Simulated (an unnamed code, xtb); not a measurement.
Loss of H2: C2H8O2Si → C2H6O2Si + H2

Species: C2H8O2Si `CC[SiH](O)O`, singlet; C2H6O2Si `C=C[SiH](O)O`, singlet; H2 (hydrogen), singlet. 

Shapes, held fixed at every level: PBE0-D4/def2-TZVP. Flexible molecules stand in one conformer, not always the lowest. Programs: unnamed code, xtb 6.7.1. The zero-point and thermal change to 298 K, harmonic and unscaled (PBE0-D4/def2-TZVP), is -26.4 kJ/mol.

| level | kind | ΔH(298 K) (kJ/mol) | less CCSD(T)/CBS estimate |
| --- | --- | --- | --- |
| GFN0-xTB | semi-empirical | -22.6 | -151.4 |
| HF/def2-SVP | Hartree–Fock | +135.9 | +7.1 |
| SPW92/def2-TZVPP | LDA | +167.0 | +38.2 |
| PBE-D4/def2-TZVPP | GGA | +135.0 | +6.2 |
| PBE0-D4/def2-TZVPP | global hybrid | +147.9 | +19.1 |
| MP2/def2-SVP | perturbation theory | +143.3 | +14.5 |
| CCSD(T)/def2-SVP | coupled cluster or CI | +135.6 | +6.8 |
| CCSD(T)/def2-TZVPP | coupled cluster or CI | +128.7 | -0.1 |
| CCSD(T)/CBS estimate | coupled cluster or CI | +128.8 | 0.0 |

The highest level, CCSD(T)/CBS estimate, gives ΔH(298 K) = +128.8 kJ/mol; the levels span -22.6 to +167.0. They disagree on the sign: 8 of 9 are positive. GFN0-xTB strays far from the other rows. The column of differences is taken from that level and isn't an error. No measured value is set beside it here. The CBS estimate extrapolates MP2 from def2-TZVPP and def2-QZVPP and adds CCSD(T) − MP2 in the triple-zeta set, cores frozen; for H2 it overshoots the exact energy by about 1 mEh.

The unnamed code was a development build.
